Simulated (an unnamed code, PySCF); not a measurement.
Stretching the B1–H2 bond in BBrH2 (SMILES BBr) (multiplicity 1 held, fragments rigid). Energies count from the point at 1.183 Å.
Geometry at that point (charge 0, multiplicity 1):
```xyz
4

B     -0.84897    -1.29115     0.21121
H     -0.47172    -2.07375     1.01486
H     -1.82647    -1.42146    -0.44310
Br     0.18694     0.28431    -0.04651
```

R- and RO- levels are restricted; in cc, def2 and unpolarised 6-31G sets they are followed outwards from rest. U- levels take the lowest unrestricted solution at each point, which mixes spins at long bonds. Active spaces are followed from a long bond inwards. Levels need not reach the same state.

Correlated levels freeze the cores. Filled d and f shells under p-block atoms count as core. Rows in LANL2DZ carry no dispersion term and start afresh at each structure. LANL2DZ brings its own core potentials from Na on.

Codes used: unnamed code (Gaussian orbitals); PySCF for LANL2DZ rows.

```
level                                energy at R = 3.787 Å (kcal/mol)
-----------------------------------  --------------------------------
U-HF/LANL2DZ                                                    87.76
R-HF/cc-pVTZ                                                   175.26
U-HF/cc-pVTZ                                                    87.97
U-PBE/cc-pVTZ                                                  104.46
U-wB97X-V/cc-pVTZ                                              110.07
U-SCS-MP2/cc-pVTZ                                              109.66
R-CCSD/cc-pVTZ                                                 118.60
CASSCF(2,2)/cc-pVTZ                                        (withheld)
FIC-MRCISD+Q on CASSCF(2,2)/cc-pVTZ                            108.11
```

The R-CCSD value ends too high: this is a failure of restricted coupled cluster at a nearly broken bond, not the bond's true energy.

Q: What belongs in the gaps?

A: 
- CASSCF(2,2)/cc-pVTZ, energy at R = 3.787 Å (kcal/mol): 97.12

Doubts at one or more of the structures used: a spin-contaminated determinant (U-HF/LANL2DZ, U-HF/cc-pVTZ, U-PBE/cc-pVTZ, U-wB97X-V/cc-pVTZ, U-SCS-MP2/cc-pVTZ); a restricted determinant that unrestricted orbitals would lower (R-HF/cc-pVTZ, R-CCSD/cc-pVTZ); other coupled-cluster roots lie near (R-CCSD/cc-pVTZ); T1 above 0.05 (R-CCSD/cc-pVTZ).

The unnamed code is a quantum-chemistry and plane-wave program.
